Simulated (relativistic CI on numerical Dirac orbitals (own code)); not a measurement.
# Calculated levels, Po²⁸⁺

Method of calculation: Dirac-Coulomb-Breit CI, KLI orbitals optimised for each configuration, model QED (radiative potential, 1s self-energy scaled to tabulated hydrogen-like ionisation energies), unscaled Slater integrals (own radial code, finite nucleus).

Configuration list (outside the closed core [Ar] 3d10): 4s2.4p6.4d10.4f10, 4s2.4p6.4d10.4f9.5s, 4s2.4p6.4d9.4f11, 4s2.4p6.4d10.4f8.5s2, 4s2.4p6.4d8.4f12, 4s2.4p5.4d10.4f11, 4s2.4p6.4d10.4f9.6s, 4s.4p6.4d10.4f11, 4s2.4p4.4d10.4f12, 4p6.4d10.4f12, 4s.4p6.4d9.4f12, 4s.4p5.4d10.4f12. Levels of other configurations are missing.

The lowest level is 4s2.4p6.4d10.4f10 5I_8, with 73 % of that term; Hund's rules for 4s2.4p6.4d10.4f10 give 5I with J = 8, in agreement.

```tsv
No.	Configuration	Term	J	E (eV)	%	Landé g	jj configuration (%)
1	4s2.4p6.4d10.4f10	5I	8	0.0000	73	1.208	4f7/2^4 (83)
2	4s2.4p6.4d10.4f10	3G	5	4.7719	44	1.196	4f7/2^4 (89)
3	4s2.4p6.4d10.4f10	5I	7	5.4431	87	1.155	4f5/2^5 4f7/2^5 (90)
4	4s2.4p6.4d10.4f10	3D	2	5.7002	30	1.239	4f7/2^4 (95)
5	4s2.4p6.4d10.4f10	3H	6	6.2795	40	1.133	4f7/2^4 (57)
6	4s2.4p6.4d10.4f10	3F	4	8.0633	37	1.184	4f7/2^4 (72)
7	4s2.4p6.4d10.4f10	3F	4	8.7512	23	0.995	4f7/2^4 (57)
8	4s2.4p6.4d10.4f10	3K	8	9.1540	36	1.094	4f5/2^5 4f7/2^5 (74)
9	4s2.4p6.4d10.4f10	5I	5	9.3057	42	1.080	4f5/2^5 4f7/2^5 (80)
10	4s2.4p6.4d10.4f10	5G	6	10.2835	59	1.227	4f5/2^5 4f7/2^5 (55)
11	4s2.4p6.4d10.4f10	5S	2	10.3099	45	1.535	4f5/2^5 4f7/2^5 (64)
12	4s2.4p6.4d10.4f10	3G	4	10.4776	32	1.107	4f5/2^5 4f7/2^5 (77)
13	4s2.4p6.4d10.4f10	5F	3	10.9602	60	1.235	4f5/2^5 4f7/2^5 (91)
14	4s2.4p6.4d10.4f10	3D	1	11.1777	48	0.455	4f5/2^5 4f7/2^5 (95)
15	4s2.4p6.4d10.4f10	5G	5	11.8937	39	1.249	4f5/2^5 4f7/2^5 (75)
16	4s2.4p6.4d10.4f10	3L	9	12.1792	84	1.091	4f5/2^5 4f7/2^5 (99)
17	4s2.4p6.4d10.4f10	3F	2	12.4538	45	0.876	4f5/2^5 4f7/2^5 (63)
18	4s2.4p6.4d10.4f10	3K	7	12.7471	49	1.033	4f5/2^5 4f7/2^5 (77)
19	4s2.4p6.4d10.4f10	5I	4	13.2445	27	1.082	4f5/2^5 4f7/2^5 (52)
20	4s2.4p6.4d10.4f10	3F	3	13.6043	37	1.052	4f5/2^5 4f7/2^5 (91)
21	4s2.4p6.4d10.4f10	3H	6	14.0723	51	1.122	4f5/2^4 4f7/2^6 (60)
22	4s2.4p6.4d10.4f10	3M	10	14.4071	92	1.088	4f5/2^5 4f7/2^5 (93)
23	4s2.4p6.4d10.4f10	3K	6	15.0857	37	0.989	4f5/2^5 4f7/2^5 (66)
24	4s2.4p6.4d10.4f10	5G	5	15.1216	33	1.067	4f5/2^4 4f7/2^6 (44)
25	4s2.4p6.4d10.4f10	3F	3	15.6752	34	1.249	4f5/2^5 4f7/2^5 (80)
26	4s2.4p6.4d10.4f10	5F	2	16.1997	54	1.172	4f5/2^4 4f7/2^6 (67)
27	4s2.4p6.4d10.4f10	3P	0	16.2757	75		4f5/2^4 4f7/2^6 (38)
28	4s2.4p6.4d10.4f10	3G	5	16.5644	28	1.044	4f5/2^5 4f7/2^5 (59)
29	4s2.4p6.4d10.4f10	1L	8	16.6961	45	1.008	4f5/2^5 4f7/2^5 (60)
30	4s2.4p6.4d10.4f10	1G	4	16.8226	42	1.035	4f5/2^5 4f7/2^5 (66)
31	4s2.4p6.4d10.4f10	3P	1	17.1767	67	1.125	4f5/2^4 4f7/2^6 (64)
32	4s2.4p6.4d10.4f10	3I	6	17.2894	45	1.033	4f5/2^5 4f7/2^5 (58)
33	4s2.4p6.4d10.4f10	3G	3	17.4101	39	0.982	4f5/2^4 4f7/2^6 (84)
34	4s2.4p6.4d10.4f10	3I	7	17.4336	40	1.067	4f5/2^4 4f7/2^6 (48)
35	4s2.4p6.4d10.4f10	3L	8	17.6965	32	1.016	4f5/2^4 4f7/2^6 (87)
36	4s2.4p6.4d10.4f10	1D	2	17.7193	31	0.933	4f5/2^4 4f7/2^6 (56)
37	4s2.4p6.4d10.4f10	3H	4	17.8396	26	1.032	4f5/2^5 4f7/2^5 (47)
38	4s2.4p6.4d10.4f10	3F	2	18.6668	44	1.101	4f5/2^5 4f7/2^5 (40)
39	4s2.4p6.4d10.4f10	5G	4	18.9617	62	1.168	4f5/2^4 4f7/2^6 (91)
40	4s2.4p6.4d10.4f10	5G	2	19.0011	31	0.987	4f5/2^4 4f7/2^6 (78)
41	4s2.4p6.4d10.4f10	5D	4	19.1157	25	1.150	4f5/2^4 4f7/2^6 (58)
42	4s2.4p6.4d10.4f10	3L	7	19.2936	41	0.989	4f5/2^4 4f7/2^6 (63)
43	4s2.4p6.4d10.4f10	5D	1	19.7507	65	1.258	4f5/2^5 4f7/2^5 (55)
44	4s2.4p6.4d10.4f10	3M	9	19.8564	84	1.023	4f5/2^4 4f7/2^6 (99)
45	4s2.4p6.4d10.4f10	3F	3	20.0234	33	1.106	4f5/2^5 4f7/2^5 (56)
```

Energies count from the lowest computed level. Filled j subshells are mostly left out of the jj labels.

The mean weight of the leading LS term, summed over parents, in these 45 levels is 47 %, and that of the leading jj configuration (from the same eigenvectors) 70 %, so the LS labels are nominal.

At this charge energies of transitions that change n are usually good to better than 1 %, and those within a shell (Δn = 0) to a few per cent. Terms inside the open d or f shell come out too wide with unscaled integrals, by 10 to 20 % near the neutral atom and by less at high charge.

LS names give the leading component of a level, which can be under half, so a name can repeat, a term be missing and a line seem to break the LS rules.

Run time: the run behind this took 1.6 s on one thread (processor not recorded).
